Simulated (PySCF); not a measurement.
C₃H₅, charge +1, singlet, geometry from GFN2-xTB (a state made from the parent by changing its charge); PySCF with PBE/def2-SVP.

PySCF was given this input:
```python
from pyscf import gto, scf, dft, solvent

mol = gto.M(
    atom='''
C     1.33510250   -0.09528060    0.22673874
C     0.09985543   -0.00933507    0.01502409
C    -1.26162943    0.07662158   -0.21991655
H     1.84969418   -1.01927691    0.48063991
H     2.03814019    0.73212016    0.18516993
H    -1.53115551    1.14594566   -0.22168693
H    -1.55586223   -0.34409227   -1.18535182
H    -1.84078752   -0.34673202    0.61015123
''',
    basis='def2-svp',
    charge=1,
    verbose=4,
)

mf = dft.RKS(mol)
mf.xc = 'pbe'
mf.kernel()
```

It wrote (shortened):

```
PySCF version 2.14.0

[INPUT] verbose = 4
[INPUT] num. atoms = 8
[INPUT] num. electrons = 22
[INPUT] charge = 1
[INPUT] spin (= nelec alpha-beta = 2S) = 0
[INPUT] symmetry False subgroup None
[INPUT] Mole.unit = angstrom
[INPUT] Symbol           X                Y                Z      unit          X                Y                Z       unit  Magmom
[INPUT]  1 C      1.335102500000  -0.095280600000   0.226738740000 AA    2.522978073222  -0.180054238984   0.428474120429 Bohr   0.0
[INPUT]  2 C      0.099855430000  -0.009335070000   0.015024090000 AA    0.188699414751  -0.017640725654   0.028391415371 Bohr   0.0
[INPUT]  3 C     -1.261629430000   0.076621580000  -0.219916550000 AA   -2.384134093391   0.144793801431  -0.415582049759 Bohr   0.0
[INPUT]  4 H      1.849694180000  -1.019276910000   0.480639910000 AA    3.495415414402  -1.926154204993   0.908277794436 Bohr   0.0
[INPUT]  5 H      2.038140190000   0.732120160000   0.185169930000 AA    3.851526762569   1.383506592673   0.349920454205 Bohr   0.0
[INPUT]  6 H     -1.531155510000   1.145945660000  -0.221686930000 AA   -2.893464568019   2.165523451034  -0.418927583096 Bohr   0.0
[INPUT]  7 H     -1.555862230000  -0.344092270000  -1.185351820000 AA   -2.940153502255  -0.650240151880  -2.239990301055 Bohr   0.0
[INPUT]  8 H     -1.840787520000  -0.346732020000   0.610151230000 AA   -3.478584266317  -0.655228556417   1.153018719267 Bohr   0.0

nuclear repulsion = 65.2350060788767
number of shells = 33
number of NR pGTOs = 107
number of NR cGTOs = 67
basis = def2-svp
ecp = {}

******** <class 'pyscf.dft.rks.RKS'> ********
method = RKS
initial guess = minao
damping factor = 0
level_shift factor = 0
DIIS = <class 'pyscf.scf.diis.CDIIS'>
diis_start_cycle = 1
diis_space = 8
diis_damp = 0
SCF conv_tol = 1e-09
SCF conv_tol_grad = None
SCF max_cycles = 50
direct_scf = True
direct_scf_tol = 1e-13
XC library pyscf.dft.libxc version 7.1.2
    S. Lehtola, C. Steigemann, M. J. T. Oliveira, and M. A. L. Marques,  SoftwareX 7, 1–5 (2018)
XC functionals = pbe
    J. P. Perdew, K. Burke, and M. Ernzerhof,  Phys. Rev. Lett. 77, 3865 (1996)
    J. P. Perdew, K. Burke, and M. Ernzerhof,  Phys. Rev. Lett. 78, 1396 (1997)
    J. P. Perdew, K. Burke, and M. Ernzerhof,  Phys. Rev. Lett. 77, 3865 (1996)
    J. P. Perdew, K. Burke, and M. Ernzerhof,  Phys. Rev. Lett. 78, 1396 (1997)
radial grids:
    Treutler-Ahlrichs [JCP 102, 346 (1995); DOI:10.1063/1.469408] (M4) radial grids

becke partition: Becke, JCP 88, 2547 (1988); DOI:10.1063/1.454033
pruning grids: <function nwchem_prune>
grids dens level: 3
symmetrized grids: False
atomic radii adjust function: <function treutler_atomic_radii_adjust>
small_rho_cutoff = 0
Set gradient conv threshold to 3.16228e-05
Initial guess from minao.
tot grids = 91400
init E= -117.157852176769
  HOMO = -0.325282519118431  LUMO = -0.175179213166892  gap/eV = 4.08452
cycle= 1 E= -116.661009622893  delta_E= 0.497  |g|= 0.382  |ddm|= 3.05
  HOMO = -0.505882209624263  LUMO = -0.414241040113134  gap/eV = 2.49368
cycle= 2 E= -116.5180677273  delta_E= 0.143  |g|= 0.829  |ddm|= 1.04
  HOMO = -0.498728921482277  LUMO = -0.378138795026613  gap/eV = 3.28142
cycle= 3 E= -116.689831980195  delta_E= -0.172  |g|= 0.159  |ddm|= 0.714
  HOMO = -0.508614632429811  LUMO = -0.390353595022747  gap/eV = 3.21805
cycle= 4 E= -116.697357865354  delta_E= -0.00753  |g|= 0.0367  |ddm|= 0.175
  HOMO = -0.510151320592702  LUMO = -0.390324872931134  gap/eV = 3.26064
cycle= 5 E= -116.697681588738  delta_E= -0.000324  |g|= 0.0142  |ddm|= 0.039
  HOMO = -0.507903564718009  LUMO = -0.388508641917858  gap/eV = 3.24890
cycle= 6 E= -116.697739049143  delta_E= -5.75e-05  |g|= 0.00196  |ddm|= 0.015
  HOMO = -0.508094466753933  LUMO = -0.388711782098503  gap/eV = 3.24857
cycle= 7 E= -116.697740500251  delta_E= -1.45e-06  |g|= 0.000274  |ddm|= 0.00283
  HOMO = -0.508086298507462  LUMO = -0.388707435093532  gap/eV = 3.24846
cycle= 8 E= -116.697740533547  delta_E= -3.33e-08  |g|= 4.45e-05  |ddm|= 0.000503
  HOMO = -0.508087517299982  LUMO = -0.388706968691544  gap/eV = 3.24851
cycle= 9 E= -116.697740534391  delta_E= -8.44e-10  |g|= 9.55e-06  |ddm|= 6.88e-05
  HOMO = -0.508086522782358  LUMO = -0.388705939274166  gap/eV = 3.24851
Extra cycle  E= -116.69774053438  delta_E= 1.08e-11  |g|= 1.15e-05  |ddm|= 2.2e-05
converged SCF energy = -116.69774053438
```
